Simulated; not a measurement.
Species: Md XXXVI. Configuration: [Kr] 4d10 4f14 5s2 5p4.

Calculated with a radial shooting solver on a logarithmic mesh with Libxc functionals: scalar-relativistic Kohn-Sham, PBEsol, spin-polarised, spherical densities, finite nucleus; open shells are filled with parallel spins first (spin-orbit coupling, left out, can overturn this in heavy ions); Fermi nuclear charge, rms radius 5.89 fm (estimated from 0.836 A^(1/3) + 0.57 fm).

Energy parts (eV):
| part | energy |
|---|---|
| total | -953140.42 |
| kinetic | 1174350.53 |
| electron-nucleus | -2384610.96 |
| Hartree | 270899.11 |
| exchange-correlation | -13779.11 |

Orbitals (lengths in bohr, moments of r in powers of bohr; <r^-3> diverges for s and p1/2; r(max) is where P^2 peaks):
| orbital | occ. | eigenvalue (eV) | <1/r> | <r^-3> | <r^2> | r(max) |
|---|---|---|---|---|---|---|
| 1s up | 1 | -147305.4 | 146.7 | - | 0.0001989 | 0.006778 |
| 1s down | 1 | -147304.5 | 146.7 | - | 0.0001989 | 0.006778 |
| 2s up | 1 | -29496.66 | 34.65 | - | 0.002931 | 0.04155 |
| 2s down | 1 | -29496.15 | 34.65 | - | 0.002931 | 0.04155 |
| 2p up | 3 | -23830.14 | 27.27 | 71460 | 0.002773 | 0.03660 |
| 2p down | 3 | -23829.43 | 27.27 | 71460 | 0.002773 | 0.03660 |
| 3s up | 1 | -8479.694 | 12.66 | - | 0.01878 | 0.1184 |
| 3s down | 1 | -8479.120 | 12.66 | - | 0.01878 | 0.1184 |
| 3p up | 3 | -6937.496 | 10.62 | 18060 | 0.02098 | 0.1236 |
| 3p down | 3 | -6936.881 | 10.62 | 18060 | 0.02098 | 0.1236 |
| 3d up | 5 | -5791.449 | 9.732 | 1826 | 0.01761 | 0.1015 |
| 3d down | 5 | -5790.858 | 9.732 | 1826 | 0.01761 | 0.1015 |
| 4s up | 1 | -3048.136 | 5.594 | - | 0.08390 | 0.2615 |
| 4s down | 1 | -3047.223 | 5.595 | - | 0.08388 | 0.2615 |
| 4p up | 3 | -2540.518 | 4.800 | 5101 | 0.09998 | 0.2836 |
| 4p down | 3 | -2539.522 | 4.801 | 5103 | 0.09989 | 0.2837 |
| 4d up | 5 | -2100.274 | 4.348 | 483.8 | 0.1065 | 0.2851 |
| 4d down | 5 | -2099.153 | 4.350 | 484.3 | 0.1063 | 0.2851 |
| 4f up | 7 | -1662.931 | 4.030 | 114.1 | 0.09712 | 0.2415 |
| 4f down | 7 | -1661.801 | 4.033 | 114.2 | 0.09688 | 0.2414 |
| 5s up | 1 | -1448.057 | 2.791 | - | 0.3013 | 0.5147 |
| 5s down | 1 | -1442.880 | 2.797 | - | 0.3007 | 0.5139 |
| 5p up | 3 | -1260.772 | 2.463 | 1695 | 0.3612 | 0.5652 |
| 5p down | 1 | -1255.133 | 2.465 | 1699 | 0.3611 | 0.5645 |

The highest occupied level is 5p down at -1255.1 eV. The electron density at the nucleus is 1.494e+07 e/bohr^3 (large components only). Summed over all electrons, <r^2> = 5.598 bohr^2, which gives a Langevin (diamagnetic) susceptibility term of -4.43 x 10^-6 cm^3/mol. For comparison, the ionisation energy in NIST's Atomic Spectra Database is 1250 eV (theoretical). In exact Kohn-Sham theory the highest level is minus the ionisation energy, but local and semilocal functionals leave it too shallow, through self-interaction and a potential that decays too fast; potentials with the right tail come closer. The spin density at the nucleus is -135.2 e/bohr^3 (1s -54.7, 2s 17.9, 3s 18.0, 4s 3.7, 5s -120.0).

Cost: the calculation behind this took 0.25 s of wall time on one thread (processor not recorded).
